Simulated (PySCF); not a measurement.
GaFClBr, SMILES [F][Ga]([Cl])[Br]. Heavy atoms are numbered as in [Ga:1]([F:2])([Cl:3])[Br:4].

Geometry optimised at B3LYP-D3(BJ)/def2-SVP.

Calculation: PBE0/def2-TZVPD (PySCF).

Mulliken values depend strongly on the basis, most of all with diffuse functions as here. Atomic charges (e), one atom of each kind:

```csv
atom,IAO,meta-Löwdin,Mulliken
Ga1,0.99,…,0.82
F2,-0.52,…,-0.30
Cl3,-0.28,…,-0.24
Br4,-0.20,…,-0.27
```

Question: Some entries are withheld; supply them. (The exact figures need the calculation; the answer reports its results.)

Answer: 
- Ga1, meta-Löwdin: 0.95
- F2, meta-Löwdin: -0.50
- Cl3, meta-Löwdin: -0.25
- Br4, meta-Löwdin: -0.20
